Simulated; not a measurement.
Pa+, configuration [Hg] 5f2 6p5 7s2 6f1 (not the ground configuration). Method: Dirac Kohn-Sham, PBEsol, spin-unpolarised, spherical densities, finite nucleus; open shells fill j = l - 1/2 first; Fermi nuclear charge, rms radius 5.6995 fm; computed with a radial shooting solver on a logarithmic mesh with Libxc functionals.

Unscreened Slater integrals over Kohn-Sham orbitals (hartree). Large and small components are both included. Empty in this configuration: 5f7/2.

integral,value
"F0(6f5/2,6f5/2)",0.12007
"F2(6f5/2,6f5/2)",0.063362
"F4(6f5/2,6f5/2)",0.041621
"F0(6f5/2,7s1/2)",0.14974
"G3(6f5/2,7s1/2)",0.025803
"F0(6f5/2,5f5/2)",0.15763
"F2(6f5/2,5f5/2)",0.017355
"F4(6f5/2,5f5/2)",0.0061596
"G0(6f5/2,5f5/2)",0.0046102
"G2(6f5/2,5f5/2)",0.0048865
"G4(6f5/2,5f5/2)",0.0036882
"F0(6f5/2,6p3/2)",0.15569
"F2(6f5/2,6p3/2)",0.022398
"G2(6f5/2,6p3/2)",0.0025142
"G4(6f5/2,6p3/2)",0.0022212
"F0(6f5/2,5f7/2)",0.15748
"F2(6f5/2,5f7/2)",0.017831
"F4(6f5/2,5f7/2)",0.0063434
"G2(6f5/2,5f7/2)",0.0049181
"G4(6f5/2,5f7/2)",0.0037291
"G6(6f5/2,5f7/2)",0.0028778
"F0(7s1/2,7s1/2)",0.25846
"F0(7s1/2,5f5/2)",0.32027
"G3(7s1/2,5f5/2)",0.026182
"F0(7s1/2,6p3/2)",0.30956
"G1(7s1/2,6p3/2)",0.038613
"F0(7s1/2,5f7/2)",0.31935
"G3(7s1/2,5f7/2)",0.027452
"F0(5f5/2,5f5/2)",0.62648
"F2(5f5/2,5f5/2)",0.30894
"F4(5f5/2,5f5/2)",0.19990
"F0(5f5/2,6p3/2)",0.52786
"F2(5f5/2,6p3/2)",0.24363
"G2(5f5/2,6p3/2)",0.17255
"G4(5f5/2,6p3/2)",0.12607
"F0(5f5/2,5f7/2)",0.61923
"F2(5f5/2,5f7/2)",0.30507
"F4(5f5/2,5f7/2)",0.19728
"G2(5f5/2,5f7/2)",0.30479
"G4(5f5/2,5f7/2)",0.19713
"G6(5f5/2,5f7/2)",0.14392
"F0(6p3/2,6p3/2)",0.47952
"F2(6p3/2,6p3/2)",0.26305
"F0(6p3/2,5f7/2)",0.52395
"F2(6p3/2,5f7/2)",0.24441
"G2(6p3/2,5f7/2)",0.17680
"G4(6p3/2,5f7/2)",0.12859
"F0(5f7/2,5f7/2)",0.61221
"F2(5f7/2,5f7/2)",0.30149
"F4(5f7/2,5f7/2)",0.19489
"F6(5f7/2,5f7/2)",0.14225

Run time: the run behind this took 0.31 s on one thread (processor not recorded).
